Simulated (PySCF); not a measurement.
## NMR parameters of ReCp(CO)2(PH3)

ReCp(CO)2(PH3), C7H8O2PRe, point group C1.

Cartesian coordinates in Å; atom numbers follow the order of the lines, from 1:
```xyz
19

Re    0.1299    0.3122   -0.3386
C     0.8373   -0.9237    1.4964
C    -0.5872   -0.9993    1.4435
C    -1.1223    0.3044    1.6209
C    -0.0194    1.2108    1.7595
C     1.1832    0.4522    1.6826
H     1.5310   -1.7596    1.4339
H    -1.1689   -1.9121    1.3179
H    -2.1782    0.5662    1.6553
H    -0.0886    2.2832    1.9320
H     2.1928    0.8484    1.7785
C     1.7010    0.5982   -1.3796
O     2.6894    0.7728   -1.9578
C    -0.7268    1.7375   -1.2722
O    -1.2645    2.6320   -1.7743
P    -0.6198   -1.1818   -1.9613
H    -0.0980   -2.5079   -1.9899
H    -0.4563   -0.8959   -3.3448
H    -1.9976   -1.5442   -2.0175
```

GIAO calculations in PySCF 2.14.0 with density-fitted response routines on the PBE0-D3(BJ)/def2-SVP structure: isolated species, scalar relativity only through the core potential, equivalent atoms averaged; basis pcSseg-1 (def2-TZVP on Re).

**Question.** Give the isotropic shieldings (ppm) with PBE0, wB97X-D.

**Answer.** 
```tsv
atoms	environment	PBE0	wB97X-D
P16	phosphorus bonded to Re, 3 H	434.6	430.4
O13/O15	oxygen bonded to C	-61.3	-63.4
C12/C14	carbon bonded to O, Re	-43.4	-46.2
C2/C3/C4/C5/C6	carbon bonded to 2 C, Re, H	98.8	98.7
H17/H18/H19	hydrogen on a phosphorus bonded to Re	26.43	26.77
H7/H8/H9/H10/H11	hydrogen on a carbon bonded to 2 C, Re	26.51	26.64
HOMO–LUMO gap (eV)	–	5.95	9.38
```

**Question.** And the chemical shifts, against references computed in the same way?

**Answer.** 
| atoms | nucleus, reference | PBE0 | wB97X-D |
| --- | --- | --- | --- |
| P16 | 31P, H3PO4 | -124.5 | -123.3 |
| O13/O15 | 17O, H2O | 395.9 | 396.6 |
| C12/C14 | 13C, TMS | 227.8 | 230.8 |
| C2/C3/C4/C5/C6 | 13C, TMS | 85.6 | 85.9 |
| H17/H18/H19 | 1H, TMS | 4.84 | 4.61 |
| H7/H8/H9/H10/H11 | 1H, TMS | 4.75 | 4.74 |

**Question.** Which part of the shielding of P16 depends on the functional?

**Answer.** Diamagnetic: PBE0 966, wB97X-D 966 ppm; paramagnetic: PBE0 -531, wB97X-D -536 ppm. The diamagnetic part, set mainly by inner electrons, hardly moves; the paramagnetic part goes with low-lying magnetically allowed excitations and carries the spread.

Re is described by an effective core potential, so it has no shielding of its own here; spin–orbit effects on the atoms bonded to it, which can be large, are absent, and the values of these neighbours are rough. The averaged C atoms aren't alike in the static structure (σ from 89 to 106 ppm); the average presumes fast exchange among these sites. Unscaled 17O shifts of doubly bonded oxygen tend to come out too high, by tens of ppm or more. Experimental scales use liquid or dissolved standards, which lie at an offset from isolated H2O (liquid H2O: subtract about 36 ppm) and H3PO4.

Wall time of the runs with 19 atoms in the input: PBE0/pcSseg-1 Re:def2-TZVP NMR shielding, 73 s; wB97X-D/pcSseg-1 Re:def2-TZVP NMR shielding, 77 s. They ran on one thread of Arm Neoverse V2. This isn't a like-for-like benchmark. The hosts were shared, so the times are rough.
